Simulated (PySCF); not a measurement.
Protons, H atoms and electrons added to or taken from c1ccoc1. Isolated molecules, 0 K electronic values unless said otherwise. Strings in code marks are SMILES.

Quantity: electronic energy of isomers of C4H3O (charge -1) relative to `[c-]1ccco1`, in kcal/mol. Levels without diffuse functions put anions too high.

Case: `[c-]1ccoc1` (not the most acidic site). Geometry of `[c-]1ccoc1` (charge -1, multiplicity 1, Å):

```xyz
8

C      0.9642     0.7278     0.6379
C     -0.4685     0.8640     0.3802
C     -0.9242    -0.2038    -0.3316
O      0.0899    -1.0729    -0.5871
C      1.2220    -0.4560     0.0272
H     -1.1014     1.6859     0.6980
H     -1.8930    -0.4878    -0.7190
H      2.1110    -1.0573    -0.1057
```

Problem. Give the electronic energy of isomers of C4H3O (charge -1) relative to `[c-]1ccco1` at the level frozen-core MP2/6-31G* // B3LYP-D3(BJ)/def2-TZVPD (PySCF).

Solution. 5.19 kcal/mol.
